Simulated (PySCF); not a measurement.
NMR parameters of [TaO2Cl2]-

[TaO2Cl2]-, [Cl2O2Ta]-, point group C2v.

Cartesian coordinates in Å; atom numbers follow the order of the lines, from 1:
```xyz
5

Ta    0.0830   -0.0054    0.0811
O    -0.1869   -0.1394    1.8058
O     1.8163   -0.0280   -0.1706
Cl   -0.8111    2.0668   -0.7159
Cl   -0.9012   -1.8940   -1.0004
```

Total charge -1.

GIAO calculations in PySCF 2.14.0 with density-fitted response routines on the PBE0-D3(BJ)/def2-SVP structure: isolated species, scalar relativity only through the core potential, equivalent atoms averaged; basis pcSseg-1 (def2-TZVP on Ta).

**Question.** Give the isotropic shieldings (ppm) with PBE0, wB97X-D.

**Answer.** 
```json
{"atoms": "Cl4/Cl5", "environment": "chlorine bonded to Ta", "PBE0": "859", "wB97X-D": "881"}
{"atoms": "O2/O3", "environment": "oxygen bonded to Ta", "PBE0": "-472.6", "wB97X-D": "-462.0"}
{"atoms": "HOMO–LUMO gap (eV)", "environment": "–", "PBE0": "6.55", "wB97X-D": "10.17"}
```

**Question.** And the chemical shifts, against references computed in the same way?

**Answer.** 
| atoms | nucleus, reference | PBE0 | wB97X-D |
| --- | --- | --- | --- |
| Cl4/Cl5 | 35Cl, HCl | 84 | 58 |
| O2/O3 | 17O, H2O | 807.2 | 795.2 |

**Question.** Which part of the shielding of Cl4/Cl5 depends on the functional?

**Answer.** Diamagnetic: PBE0 1150, wB97X-D 1151 ppm; paramagnetic: PBE0 -291, wB97X-D -269 ppm. The diamagnetic part, set mainly by inner electrons, hardly moves; the paramagnetic part goes with low-lying magnetically allowed excitations and carries the spread.

Ta is described by an effective core potential, so it has no shielding of its own here; spin–orbit effects on the atoms bonded to it, which can be large, are absent, and the values of these neighbours are rough. Unscaled 17O shifts of doubly bonded oxygen tend to come out too high, by tens of ppm or more. Experimental scales use liquid or dissolved standards, which lie at an offset from isolated H2O (liquid H2O: subtract about 36 ppm).

Wall time of the runs with 5 atoms in the input: PBE0/pcSseg-1 Ta:def2-TZVP NMR shielding, 7.7 s; wB97X-D/pcSseg-1 Ta:def2-TZVP NMR shielding, 10 s. They ran on one thread (processor not recorded). Each time covers all that its run computed.
